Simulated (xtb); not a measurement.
xtb input (GFN1-xTB):

```bash
xtb mol.xyz --gfn 1 --sp --chrg 0 --uhf 1
```
mol.xyz:
```
8

I      2.05262291    -0.38934853     0.07181455
C     -0.03647852    -0.17554868    -0.01012128
C     -0.89815393    -1.32950737    -0.10412878
C     -2.18740293    -0.95855933    -0.14310828
Se    -2.51582401     0.86836008    -0.06905971
C     -0.63567184     1.03827646     0.02224483
H     -0.53263127    -2.34463704    -0.13718718
H     -0.17212330     2.00789987     0.08972695
```

End of the output:

```
         :::::::::::::::::::::::::::::::::::::::::::::::::::::
         ::                     SUMMARY                     ::
         :::::::::::::::::::::::::::::::::::::::::::::::::::::
         :: total energy             -16.691824511370 Eh    ::
         :: gradient norm              0.030072920068 Eh/a0 ::
         :: HOMO-LUMO gap              3.048683151645 eV    ::
         ::.................................................::
         :: SCC energy               -16.856068598191 Eh    ::
         :: -> electrostatic           0.002848534533 Eh    ::
         :: repulsion energy           0.168724491893 Eh    ::
         :: dispersion energy         -0.004480405073 Eh    ::
         :: halogen bond corr.         0.000000000000 Eh    ::
         :: add. restraining           0.000000000000 Eh    ::
         :: total charge               0.000000000001 e     ::
         :::::::::::::::::::::::::::::::::::::::::::::::::::::

           -------------------------------------------------
          |                Property Printout                |
           -------------------------------------------------

    * Orbital Energies and Occupations

         #    Occupation            Energy/Eh            Energy/eV
      -------------------------------------------------------------
         1        2.0000           -0.9141464             -24.8752
       ...           ...                  ...                  ...
         4        2.0000           -0.6258826             -17.0311
         5        2.0000           -0.5835925             -15.8804
         6        2.0000           -0.5708078             -15.5325
         7        2.0000           -0.5340574             -14.5324
         8        2.0000           -0.5047089             -13.7338
         9        2.0000           -0.5000574             -13.6073
        10        2.0000           -0.4819182             -13.1137
        11        2.0000           -0.4625561             -12.5868
        12        2.0000           -0.4374002             -11.9023
        13        2.0000           -0.4167947             -11.3416
        14        2.0000           -0.4113688             -11.1939
Note: The following floating-point exceptions are signalling: IEEE_DENORMAL
normal termination of xtb
        15        2.0000           -0.3954922             -10.7619
        16        1.0000           -0.3741516             -10.1812 (HOMO)
        17                         -0.2621146              -7.1325 (LUMO)
        18                         -0.2396531              -6.5213
        19                         -0.2088203              -5.6823
        20                         -0.1981187              -5.3911
        21                         -0.1439864              -3.9181
        22                         -0.0898782              -2.4457
        23                         -0.0846699              -2.3040
        24                         -0.0705647              -1.9202
        25                         -0.0632050              -1.7199
        26                         -0.0438716              -1.1938
        27                         -0.0357550              -0.9729
       ...                                ...                  ...
        38                          0.6369274              17.3317
      -------------------------------------------------------------
                  HL-Gap            0.1120370 Eh            3.0487 eV
             Fermi-level           -0.3514775 Eh           -9.5642 eV

  Mulliken/CM5 charges         n(s)   n(p)   n(d)
     1I    -0.00924  0.01709   1.989  5.009  0.011
     2C     0.02783 -0.00196   1.110  2.862  0.000
     3C    -0.06481 -0.11659   1.062  3.003  0.000
     4C    -0.06388 -0.07310   1.265  2.798  0.000
     5Se    0.12131  0.13034   1.948  3.943 -0.012
     6C    -0.07964 -0.13659   1.090  2.989  0.000
     7H     0.03579  0.09198   0.964  0.000  0.000
     8H     0.03263  0.08883   0.967  0.000  0.000

Wiberg/Mayer (AO) data.
largest (>0.10) Wiberg bond orders for each atom

 ---------------------------------------------------------------------------
     #   Z sym  total        # sym  WBO       # sym  WBO       # sym  WBO
 ---------------------------------------------------------------------------
     1  53 I    1.197 --     2 C    0.985
     2   6 C    3.953 --     6 C    1.680     3 C    1.154     1 I    0.985
     3   6 C    3.984 --     4 C    1.765     2 C    1.154     7 H    0.965
     4   6 C    3.262 --     3 C    1.765     5 Se   1.191     6 C    0.132
     5  34 Se   2.480 --     4 C    1.191     6 C    1.093
     6   6 C    3.960 --     2 C    1.680     5 Se   1.093     8 H    0.985
                             4 C    0.132
     7   1 H    1.015 --     3 C    0.965
     8   1 H    1.008 --     6 C    0.985
 ---------------------------------------------------------------------------

Topologies differ in total number of bonds
Writing topology from bond orders to xtbtopo.mol

 dipole moment from electron density (au)
     X       Y       Z
   0.0148   0.4282   0.0214  total (Debye):    1.090

           -------------------------------------------------
          | TOTAL ENERGY              -16.691824511370 Eh   |
          | GRADIENT NORM               0.030072920068 Eh/α |
          | HOMO-LUMO GAP               3.048683151645 eV   |
           -------------------------------------------------

------------------------------------------------------------------------
------------------------------------------------------------------------
 total:
 SCF:
```
